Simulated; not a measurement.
Reactions of H3O2PSe (`OP(O)[SeH]`).

Computed with an electronic-structure code on PBE0-D4/def2-TZVP structures; ΔE is electronic, products minus reactants. CCSD(T)/CBS is the MP2 limit (def2-TZVPP, def2-QZVPP) plus CCSD(T) − MP2 in def2-TZVPP, frozen cores. This one scheme is used for every species. Functionals use def2-TZVPP. For Se outer-core shells are correlated without core-valence functions, which leaves a few kJ/mol of doubt a bond. Scalar relativity is left out up to krypton. Each species was taken in one conformer, which may not be the lowest.

| reaction | CCSD(T)/CBS(def2) (kJ/mol) |
| --- | --- |
| `OP(O)[SeH]` + PH₃ → `P[SeH]` + `OPO` | 12 |
| `OP(O)[SeH]` + `C=CC=[Se]` → `C=CC(=[Se])[SeH]` + `OPO` | 45 |
| `OP(O)[SeH]` + `COC=N` → `N=COC[SeH]` + `OPO` | 91 |
| `OP(O)[SeH]` + `N=C[SiH3]` → `N=C[SiH2][SeH]` + `OPO` | ? |
| `OP(O)[SeH]` + `[NH2][Al]([F])[F]` → `[F][Al]([F])[SeH]` + `NP(O)O` | -30 |
| `OP(O)[SeH]` + `O[SiH2][SiH3]` → `O[SiH]([SiH3])[SeH]` + `OPO` | ? |
| `OP(O)[SeH]` + `[Cl][AlH][Cl]` → `[Cl][Al]([Cl])[SeH]` + `OPO` | -92 |

Fill in the missing values. (An estimate is asked.)

The program gave: `OP(O)[SeH]` + `N=C[SiH3]` → `N=C[SiH2][SeH]` + `OPO`: -39.7 kJ/mol; `OP(O)[SeH]` + `O[SiH2][SiH3]` → `O[SiH]([SiH3])[SeH]` + `OPO`: -49.9 kJ/mol.

Largest T1 diagnostic: 0.018, for `C=CC=[Se]`.

Wall-clock times of runs on species here (4 to 10 atoms): PBE0-D4/def2-TZVPP single point (17 runs), 0.65 to 4.9 s each; PBE0-D4/def2-TZVP vibrational analysis (14 runs), 8.5 s to 3.8 min each. They ran on 2 to 4 threads of various AMD EPYC, Arm Neoverse and Intel Xeon processors (where recorded). Some hosts were shared, and the program was a development build.
